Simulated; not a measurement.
I+, configuration [Kr] 4d10 5s2 5p4 (the NIST ground configuration). Method: Dirac Kohn-Sham, PBE, spin-unpolarised, spherical densities, finite nucleus; open shells fill j = l - 1/2 first; Fermi nuclear charge, rms radius 4.75 fm; computed with a radial shooting solver on a logarithmic mesh with Libxc functionals.

Normalised radial functions P(r) = r R(r) (large component), r in bohr:

```
   r/bohr * 4p1/2, o 4p3/2, + 5s1/2 (the largest magnitude, 1.27, reaches the edge; | marks zero, & curves that meet)
 0.002577                             &+
 0.003437                             &+
 0.004584                             o*+
 0.006065                             |&+
 0.008089                             |&+
  0.01079                             |o&
  0.01439                             | &*
  0.01904                             | + &
  0.02539                             |+   o*
  0.03387                             +      o*
  0.04517                           + |        o*
  0.05977                          +  |         &
  0.07972                         +   |       *o
   0.1063                          +  |  *o
   0.1418                       *o    |+
   0.1876               *o            |    +
   0.2503              &              |     +
   0.3338                      o *    | +
   0.4452                       +     |         o *
   0.5891                    +        |                       o *
   0.7857                         +   |                          &
    1.048                             |      +          *o
    1.398                             |       *o      +
    1.849                             | *o              +
    2.466                             &            +
     3.29                             &     +
    4.388                             & +
    5.805                             &
    7.743                             &
```

4p1/2: eigenvalue -144.41 eV, 2 radial nodes at r = 0.116, 0.365 bohr, <r> = 0.773 bohr, 90 % of the charge inside 1.13 bohr. 4p3/2: eigenvalue -133.47 eV, 2 radial nodes at r = 0.122, 0.378 bohr, <r> = 0.801 bohr, 90 % of the charge inside 1.17 bohr. 5s1/2: eigenvalue -26.104 eV, 4 radial nodes at r = 0.0338, 0.134, 0.358, 0.882 bohr, <r> = 1.92 bohr, 90 % of the charge inside 2.80 bohr.

Run time: the run behind this took 0.13 s of wall time on one thread (processor not recorded).
